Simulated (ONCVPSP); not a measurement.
praseodymium (Pr): ONCV pseudisation with PBE, scalar-relativistic reference atom.

Input for ONCVPSP 4.0.1:

```
# ATOM AND REFERENCE CONFIGURATION
# atsym  z   nc   nv     iexc    psfile
  Pr 59.00   10    4        4      upf
#
#   n    l    f
    1    0    2.00
    2    0    2.00
    2    1    6.00
    3    0    2.00
    3    1    6.00
    3    2   10.00
    4    0    2.00
    4    1    6.00
    4    2   10.00
    5    0    2.00
    4    3    3.00
    5    1    6.00
    5    2    1.00
    6    0    1.00
#
# PSEUDOPOTENTIAL AND OPTIMIZATION
# lmax
    3
#
#   l,   rc,      ep,       ncon, nbas, qcut
    0    4.00    0.00    4    8    1.90
    1    2.00    0.00    4    8    4.80
    2    3.85    0.00    4    9    5.00
    3    1.55    0.00    4    8   11.90
#
# LOCAL POTENTIAL
# lloc, lpopt,  rc(5),   dvloc0
    4    3    1.35    0.00
#
# VANDERBILT-KLEINMAN-BYLANDER PROJECTORs
# l, nproj, debl
    0    2    0.60
    1    1    3.60
    2    2    2.20
    3    3    2.20
#
# MODEL CORE CHARGE
# icmod, fcfact, rcfact
    1    0.60    0.00
#
# LOG DERIVATIVE ANALYSIS
# epsh1, epsh2, depsh
   -2.00    5.00    0.02
#
# OUTPUT GRID
# rlmax, drl
    6.00    0.01
#
# TEST CONFIGURATIONS
# ncnf
    4
# nvcnf
#   n    l    f
    4
    4    3    3.00
    5    1    6.00
    5    2    0.00
    6    0    2.00
#
    4
    4    3    3.00
    5    1    6.00
    5    2    0.00
    6    0    1.00
#
    4
    4    3    3.00
    5    1    6.00
    5    2    0.00
    6    0    0.00
#
    4
    4    3    3.00
    5    1    6.00
    5    2    0.50
    6    0    1.50
#
```

Command:

```bash
oncvpsp.x < Pr.dat > Pr.out
```

Output (shortened: citation, most of the input echo, consistency checks and plot data are left out):

```
ONCVPSP  (Optimized Norm-Conservinng Vanderbilt PSeudopotential)
scalar-relativistic version 4.0.1

sratom123: lschfb convergence ERROR n,l,iter=   4   3   4
```

The run stopped because the all-electron bound-state solver failed for one shell.

The run took about 0.05 s on one core of a shared server CPU.
